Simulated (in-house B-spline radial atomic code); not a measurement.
**Po: [Xe] 4f14 5d10 6s1 6p4 10d1 (an excited or competing configuration)**

Method: Dirac-Hartree-Fock, average of configuration, Fermi nucleus of rms radius 5.5628 fm. Calculated with an all-electron radial atomic-structure program (B-spline basis).

Z_r = [3n² - l(l+1)]/(2<r>); Z_e = n√(-2ε); the last column is Slater's effective charge. Values are occupation-weighted means over j. An effective charge above Z reflects the relativistic contraction of the inner shells.

```json
{"shell": "1s", "electrons": "2", "ε (eV)": "-93747", "<r> (bohr)": "0.01554", "Z_r": "96.53", "Z_e": "83.01", "Slater": "83.70"}
{"shell": "2s", "electrons": "2", "ε (eV)": "-17082", "<r> (bohr)": "0.06465", "Z_r": "92.81", "Z_e": "70.87", "Slater": "79.85"}
{"shell": "2p", "electrons": "6", "ε (eV)": "-14750", "<r> (bohr)": "0.05907", "Z_r": "84.64", "Z_e": "65.85", "Slater": "79.85"}
{"shell": "3s", "electrons": "2", "ε (eV)": "-4227.3", "<r> (bohr)": "0.1679", "Z_r": "80.42", "Z_e": "52.88", "Slater": "72.75"}
{"shell": "3p", "electrons": "6", "ε (eV)": "-3543.1", "<r> (bohr)": "0.1697", "Z_r": "73.66", "Z_e": "48.41", "Slater": "72.75"}
{"shell": "3d", "electrons": "10", "ε (eV)": "-2783.8", "<r> (bohr)": "0.1552", "Z_r": "67.64", "Z_e": "42.91", "Slater": "62.85"}
{"shell": "4s", "electrons": "2", "ε (eV)": "-1031.4", "<r> (bohr)": "0.3698", "Z_r": "64.91", "Z_e": "34.83", "Slater": "56.25"}
{"shell": "4p", "electrons": "6", "ε (eV)": "-800.79", "<r> (bohr)": "0.3927", "Z_r": "58.57", "Z_e": "30.69", "Slater": "56.25"}
{"shell": "4d", "electrons": "10", "ε (eV)": "-515.65", "<r> (bohr)": "0.4133", "Z_r": "50.81", "Z_e": "24.63", "Slater": "44.85"}
{"shell": "4f", "electrons": "14", "ε (eV)": "-210.7", "<r> (bohr)": "0.428", "Z_r": "42.05", "Z_e": "15.74", "Slater": "33.45"}
{"shell": "5s", "electrons": "2", "ε (eV)": "-206.91", "<r> (bohr)": "0.8189", "Z_r": "45.79", "Z_e": "19.50", "Slater": "26.35"}
{"shell": "5p", "electrons": "6", "ε (eV)": "-138.1", "<r> (bohr)": "0.922", "Z_r": "39.59", "Z_e": "15.93", "Slater": "26.35"}
{"shell": "5d", "electrons": "10", "ε (eV)": "-52.393", "<r> (bohr)": "1.163", "Z_r": "29.67", "Z_e": "9.81", "Slater": "12.85"}
{"shell": "6s", "electrons": "1", "ε (eV)": "-31.487", "<r> (bohr)": "2.046", "Z_r": "26.40", "Z_e": "9.13", "Slater": "7.30"}
{"shell": "6p", "electrons": "4", "ε (eV)": "-16.391", "<r> (bohr)": "2.616", "Z_r": "20.26", "Z_e": "6.59", "Slater": "7.30"}
{"shell": "10d", "electrons": "1", "ε (eV)": "-0.29362", "<r> (bohr)": "66.43", "Z_r": "2.21", "Z_e": "1.47", "Slater": "1.00"}
```

The least bound orbital is 10d5/2 at -0.2935 eV, and it is also the most diffuse (<r> = 66.46 bohr).

Spin-orbit splittings of the orbital energies (j = l + 1/2 above j = l - 1/2 when positive): 2p 2460 eV, 3p 559.4 eV, 3d 117.1 eV, 4p 140.6 eV, 4d 26.52 eV, 4f 6.165 eV, 5p 27.93 eV, 5d 3.717 eV, 6p 3.089 eV, 10d 0.0001962 eV.

For the 1s electron the small component carries 10.3 % of the norm, the zero-frequency Breit interaction raises the level by 372.9 eV, self-energy by 244.5 eV, and vacuum polarisation lowers it by 53.78 eV.

The density falls to 0.001 bohr⁻³ at 4.493 bohr; Σ<r²> = 5034.3 bohr² gives, by the non-relativistic formula and without the paramagnetism of open shells, a Langevin diamagnetic susceptibility of -3987×10⁻⁶ cm³/mol.

Run time: the calculation behind this took 13 s of wall time on one thread (processor not recorded).
